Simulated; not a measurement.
Reactions of C₂H₇B, SMILES `CBC`.

Gas-phase electronic energies from the program, PBE0-D4/def2-TZVP geometries. CCSD(T)/CBS adds triple-zeta CCSD(T) − MP2 to the extrapolated MP2 energy (def2 sets, frozen cores). This one scheme is used for every species. Elements past krypton have def2 core potentials. For Se, Sn outer-core shells are correlated without core-valence functions, which leaves a few kJ/mol of doubt a bond. Scalar relativity is left out up to krypton. Each species was taken in one conformer, which may not be the lowest.

(1) Order these by ΔE at CCSD(T)/CBS, lowest first. (Estimate.)
A. `CBC` + `SC[O][SnH3]` → `C[B](C)[SnH3]` + `OCS`
B. `CBC` + H–F → `CBF` + CH₄
C. `CBC` + `N[SiH]([SiH3])Cl` → `CB[SiH]([SiH3])Cl` + CH₃NH₂
D. `CBC` + `BCSCF` → `BCB(C)C` + `FCS`
E. `CBC` + `CN(C)BN` → `CB(C)N` + `BN(C)C`
F. `CBC` + `OC=[Se]` → `CBOC=[Se]` + CH₄

Largest T1 diagnostic: 0.017, for `CBOC=[Se]`.

Results:

(1) B (-1.53 eV), F (-1.32 eV), D (-0.68 eV), E (-0.57 eV), A (+0.43 eV), C (+1.67 eV).

Wall-clock times of runs on species here: PBE0-D4/def2-TZVP vibrational analysis (12 runs), 1.2 s to 5 min each. They ran on 2 to 4 threads of various AMD EPYC, Arm Neoverse and Intel Xeon processors (where recorded). Some shared hosts; development build.
